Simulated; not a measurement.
`C[SiH]1[O][Al]1[OH]` + `[OH][Ge]([F])([F])[F]` → `C[O][Ge]([F])([F])[F]` + `[OH][Al]1[O][SiH2]1`  (substitution at a C–Si bond)

Calculated with an electronic-structure code (gas phase, PBE0-D4/def2-TZVP geometries, no zero-point term in ΔE). CCSD(T)/CBS is the MP2 limit (def2-TZVPP, def2-QZVPP) plus CCSD(T) − MP2 in def2-TZVPP, frozen cores. Functionals use def2-TZVPP. B3LYP here is the variant with VWN-RPA as its local correlation; programs differ in this. For Ge outer-core shells are correlated without core-valence functions, which leaves a few kJ/mol of doubt a bond. Scalar relativity is left out up to krypton. Each species was taken in one conformer, which may not be the lowest.

`C[SiH]1[O][Al]1[OH]`:

Cartesian coordinates in Å:
```
C 0.743 1.492 -1.024
Si 0.615 0.294 0.396
O -0.889 0.177 1.134
Al -0.791 -1.482 0.634
O -1.924 -2.706 0.870
H -0.030 1.322 -1.775
H 1.722 1.407 -1.503
H 0.644 2.514 -0.644
H 1.736 0.592 1.335
H -1.827 -3.610 0.578
```

`[OH][Ge]([F])([F])[F]`:

Cartesian coordinates in Å:
```
O -1.276 -0.132 0.562
Ge 0.313 0.178 -0.043
F 0.844 1.650 0.607
F 1.428 -1.036 0.385
F 0.357 0.288 -1.743
H -1.666 -0.947 0.232
```

`C[O][Ge]([F])([F])[F]`:

Z-matrix (Å, degrees):
```
C
O 1 1.425
H 1 1.093 2 111.4
H 1 1.093 2 111.4 3 -122.6
H 1 1.090 2 106.6 3 118.7
Ge 2 1.724 1 120.5 3 61.8
F 6 1.696 2 108.7 1 179.4
F 6 1.705 2 112.6 1 -60.6
F 6 1.705 2 112.5 1 59.3
```

`[OH][Al]1[O][SiH2]1`:

```xyz
7

O    -0.113   -0.875   -2.345
Al    0.015   -0.231   -0.798
O    -0.758   -0.727    0.671
Si    0.113    0.556    1.329
H     0.342   -0.556   -3.122
H    -0.712    1.655    1.902
H     1.114    0.178    2.364
```

```csv
level,ΔE (kcal/mol),difference from CCSD(T)/CBS
PBE-D4,25.1,-0.1
r2SCAN-D4,25.5,0.3
PBE0-D4,25.4,0.2
B3LYP-D4,23.5,-1.7
ωB97X-V,23.6,-1.6
ωB97M-V,25.1,-0.1
B2PLYP,24.3,-0.9
PBE,25.0,-0.2
r2SCAN,25.5,0.3
PBE0,25.3,0.1
B3LYP,23.4,-1.8
HF/def2-TZVPP,21.2,-4.0
MP2/def2-TZVPP,26.3,1.1
SCS-MP2/def2-TZVPP,24.2,-1.0
CCSD/def2-TZVPP,24.2,-1.0
CCSD(T)/def2-TZVPP,24.5,-0.7
HF/def2-QZVPP,21.1,-4.1
MP2/def2-QZVPP,26.7,1.5
SCS-MP2/def2-QZVPP,24.7,-0.5
HF/CBS(def2),21.1,-4.1
MP2/CBS(def2),27.0,1.8
CCSD/CBS(def2),24.8,-0.4
CCSD(T)/CBS,25.2,0
```

Largest T1 diagnostic among the species: 0.015.

In def2-TZVPP, CCSD(T) changes the Hartree–Fock value by +3.3 kcal/mol (the triples alone add +0.4 kcal/mol) and MP2 changes it by +5.1 kcal/mol.

CCSD(T)/CBS has its own doubt, a few kJ/mol and more with outer-core shells, so smaller differences from it don't rank the levels.

Wall times of runs on species here (6 to 10 atoms): PBE-D4/def2-TZVPP single point (4 runs), 1.2 to 17 s each on 2 to 4 threads; B3LYP-D4/def2-TZVPP single point (4 runs), 1.9 to 26 s each on 2 to 4 threads; B97M-V/def2-TZVPP single point (3 runs), 3.7 to 41 s each on 2 to 4 threads; wB97M-V/def2-TZVPP single point (4 runs), 5.5 to 34 s each on 2 to 4 threads; PBE0-D4/def2-TZVP relaxation (4 runs), 14 s to 2.1 min each on 2 to 4 threads, plus one NVIDIA H100 GPU for one of the runs; CCSD(T)/def2-TZVPP single point (4 runs), 14 s to 1.9 min each on 2 to 4 threads, plus one NVIDIA H100 GPU for one of the runs. They ran on Arm Neoverse V1 or Intel Xeon 6975P-C (where recorded). Some hosts and some GPUs were shared with other jobs. The program was a development build.
